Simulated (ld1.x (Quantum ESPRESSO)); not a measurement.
# How hard is this Sb RRKJ potential?

- Element: Sb
- Generator: ld1.x (Quantum ESPRESSO) 7.5
- Type: norm-conserving RRKJ (Kleinman–Bylander form)
- Functional: BLYP
- Relativity: scalar-relativistic
- Frozen core: [Ar] 3d10
- Valence charge: 23
- Reference configuration: 4s2 4p6 4d10 5s2 5p3
- Partial waves: 4s (bound): rc 1.30 bohr; 4p (bound): rc 1.50 bohr; 4d (bound): rc 1.60 bohr
- Local potential: all-electron potential smoothed inside 1.05 bohr (lloc = -1)
- Core correction: a·sin(br)/r model core, default radius (core density twice the valence density)
- rho0: 0.01

Occupied shells without a wave of their own: 5p, 5s. They enter only through the test configuration that unscreens the potential, and ld1.x also counts them in the model core charge.

The pseudo-atom Hamiltonian at the reference potential is diagonalised in spherical Bessel functions j_l(qr) that vanish at 20 bohr, with q² up to the cutoff. All-electron valence levels (Ry): 4s -10.9174, 5s -0.9357, 4p -7.4601, 5p -0.3448, 4d -2.4457.

**Question.** How do the lowest levels (Ry) of each channel move with the cutoff, and are there ghosts?

**Answer.**

| cutoff (Ry) | s #1 | s #2 | s #3 | p #1 | p #2 | d #1 | d #2 | f #1 | f #2 | Σ f·Δε (mRy) |
| --- | --- | --- | --- | --- | --- | --- | --- | --- | --- | --- |
| 8 | -9.2566 | -0.6531 | -0.0196 | -3.5017 | -0.0811 | -0.0738 | 0.0601 | 0.1024 | 0.2291 | 52271.9 |
| 12 | -9.7972 | -0.8233 | -0.0313 | -4.9745 | -0.1470 | -0.3323 | 0.0534 | 0.1024 | 0.2290 | 39230.9 |
| 18 | -9.8644 | -0.9060 | -0.0375 | -6.3742 | -0.2343 | -0.8509 | 0.0501 | 0.1024 | 0.2290 | 25084.8 |
| 25 | -9.9263 | -0.9122 | -0.0382 | -7.1186 | -0.3025 | -1.3459 | 0.0486 | 0.1024 | 0.2290 | 15327.1 |
| 35 | -10.2367 | -0.9205 | -0.0385 | -7.4109 | -0.3449 | -2.0179 | 0.0470 | 0.1024 | 0.2290 | 6089.0 |
| 50 | -10.6845 | -0.9502 | -0.0402 | -7.4586 | -0.3599 | -2.4115 | 0.0462 | 0.1024 | 0.2290 | 867.4 |
| 60 | -10.8142 | -0.9603 | -0.0408 | -7.4601 | -0.3624 | -2.4417 | 0.0461 | 0.1024 | 0.2290 | 268.9 |
| 80 | -10.9041 | -0.9668 | -0.0411 | -7.4601 | -0.3642 | -2.4455 | 0.0461 | 0.1024 | 0.2290 | 32.4 |
| 100 | -10.9170 | -0.9673 | -0.0411 | -7.4601 | -0.3648 | -2.4457 | 0.0461 | 0.1024 | 0.2290 | 2.3 |
| 120 | -10.9174 | -0.9674 | -0.0411 | -7.4601 | -0.3649 | -2.4457 | 0.0461 | 0.1024 | 0.2290 | 0.8 |
| 160 | -10.9175 | -0.9675 | -0.0411 | -7.4601 | -0.3650 | -2.4457 | 0.0461 | 0.1024 | 0.2290 | 0.0 |
| 400 | -10.9175 | -0.9675 | -0.0411 | -7.4601 | -0.3650 | -2.4457 | 0.0461 | 0.1024 | 0.2290 | 0.0 |

Result: no extra level below or beside the all-electron valence levels (s, p, d, f tested); 10 mRy is reached at 90 Ry and 1 mRy at 120 Ry.

The potential misses its own reference levels by up to 0.4 eV. ld1.x takes every shell without a wave as core, so the model core holds the 5p, 5s electrons as well and exchange and correlation see them twice. This cancels in the reference configuration, but the file is broken for other ones, and its errors say nothing about a proper core correction. Its largest configuration-test error is -2678 meV.

Timing: the run behind this took 8.7 s of wall time on one thread (processor not recorded).
